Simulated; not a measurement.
Cl3SW, doublet, geometry from GFN2-xTB (such geometries of metal compounds can be far from the true shape) (the multiplicity is a formal guess) (core potentials on W).

Input for the program:
Input:
```yaml
crystal:
  periodic: [false, false, false]
  atoms:
    - {symbol: W, position_ang: [0.12070208, 0.00324171, 0.05559254]}
    - {symbol: S, position_ang: [1.58902874, -0.87290878, -1.27642262]}
    - {symbol: Cl, position_ang: [0.64241926, 0.78946833, 1.98969859]}
    - {symbol: Cl, position_ang: [-1.06414172, 1.47005103, -1.18127642]}
    - {symbol: Cl, position_ang: [-1.59924304, -1.45206913, 0.15092572]}
basis:
  gaussian:
    orbitals: def2-SVP
hamiltonian:
  xc: lc_wpbe
magnetization: {spin_polarized: true, initial_magnetization: 1}
```

Task: What number of basis functions does LC-WPBE/def2-SVP give?

Result: 104

Task: What is the computed total energy (LC-WPBE/def2-SVP)?

Result: -1844.991754 Ha

Task: Estimate the <S^2> that LC-WPBE/def2-SVP returns for this input.

Result: 0.770

Task: Roughly what does it cost on one core?

Result: about 19 core-seconds (a rough figure).
